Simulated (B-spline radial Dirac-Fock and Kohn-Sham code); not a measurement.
## Es 3d5/2: cross section and angular parameters

System: the Es atom, configuration [Rn] 5f11 7s2; threshold 4368.5 eV (orbital energy of the model). Calculated with a radial finite-basis atomic code, using Dirac-Hartree-Slater photoionisation with a Latter tail; cross sections with all multipoles, angular parameters from the dipole term and its interference with E2.

For linearly polarised light dσ/dΩ = σ/(4π) [1 + β P₂(cos θ) + (δ + γ cos²θ) sin θ cos φ], with θ from the polarisation vector and φ the angle between the beam and the projection of the electron momentum on the plane normal to the polarisation.

| hν (eV) | σ (kb) | β | γ | δ |
| --- | --- | --- | --- | --- |
| 4440 | 218 | 0.423 | -0.027 | 0.023 |
| 6000 | 93.5 | 1.077 | -0.262 | 0.023 |
| 7350 | 51.6 | 1.208 | 0.082 | 0.073 |
| 7430 | 49.9 | 1.212 | 0.102 | 0.075 |
| 8010 | 39.8 | 1.234 | 0.249 | 0.089 |
| 8150 | 37.8 | 1.238 | 0.284 | 0.092 |
| 8380 | ? | ? | ? | ? |
| 10900 | 15.3 | 1.249 | 0.881 | 0.144 |
| 11600 | 12.5 | 1.241 | 1.010 | 0.155 |

Q: Give the values at 8380 eV.

A: σ = 34.7 kb, β = 1.243, γ = 0.340, δ = 0.097.
